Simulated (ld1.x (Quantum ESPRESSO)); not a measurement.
**LDA (PZ) TM dataset for uranium, fully relativistic all-electron reference.**

ld1.x (Quantum ESPRESSO) 7.5 was run on this input:

```
&input
   title='U', zed=92., rel=2, dft='PZ', iswitch=3,
   config='[Rn] 5f3 6d1.5 7s1.5 7p0', rel_dist='average',
   nld=7, rlderiv=4.55, eminld=-6.0, emaxld=5.0, deld=0.02
 /
 &inputp
   pseudotype=2, tm=.true., lloc=3,
   nlcc=.true., new_core_ps=.true., rcore=0.40,
   file_pseudopw='U.UPF', file_wfcaegen='ae.wfc', file_wfcncgen='nc.wfc', file_beta='beta', file_chi='chi'
 /
4
6S  1  0   2.00   0.00  2.45  2.45  0.0
6P  2  1   6.00   0.00  2.15  2.15  0.0
6D  3  2   1.50   0.00  4.20  4.20  0.0
5F  4  3   3.00   0.00  0.40  0.40  0.0
 &test
   configts(1)='5f3 6s2 6p6 6d1.5 7s1.5 7p0'
 /
```

Command:

```bash
ld1.x < U.in > U.out
```

The program printed (shortened: banner, matrices, multipoles, cross overlaps and the repeated all-electron block are left out):

```
[... start of the log left out ...]
      Wfc   6D  rcut= 4.171  Using Troullier-Martins method

      Wfc   6D  rcut= 4.171  Using Troullier-Martins method

       Warning: n=4, l=3 expected 0 nodes, found 1
       Setting wfc to zero for this iteration
       (This warning will only be printed once per wavefunction)

       Warning: n=2, l=0 expected 1 nodes, found 5
       Setting wfc to zero for this iteration
       (This warning will only be printed once per wavefunction)

     ------------------- End of pseudopotential generation -------------------

 classical turning point too close to mesh           7           0          -1
 classical turning point too close to mesh           7           1           1
 classical turning point too close to mesh           7           1          -2
     Computing logarithmic derivative in   4.52438

       Warning: n=2, l=1 expected 0 nodes, found 3
       Setting wfc to zero for this iteration
       (This warning will only be printed once per wavefunction)

       Warning: n=3, l=2 expected 0 nodes, found 3
       Setting wfc to zero for this iteration
       (This warning will only be printed once per wavefunction)

     [... 2 repeated lines left out ...]
       (This warning will only be printed once per wavefunction)

 %%%%%%%%%%%%%%%%%%%%%%%%%%%%%%%%%%%%%%%%%%%%%%%%%%%%%%%%%%%%%%%%%%%%%%%%%%%%%%
     Error in routine run_pseudo (1):
     Errors in PS-KS equation
 %%%%%%%%%%%%%%%%%%%%%%%%%%%%%%%%%%%%%%%%%%%%%%%%%%%%%%%%%%%%%%%%%%%%%%%%%%%%%%

     stopping ...
```

The run stopped because the pseudo-atom solver did not find the valence states with the expected number of nodes, which is the usual sign of a ghost state.

The run took about 1.6 s on one core of a shared server CPU.
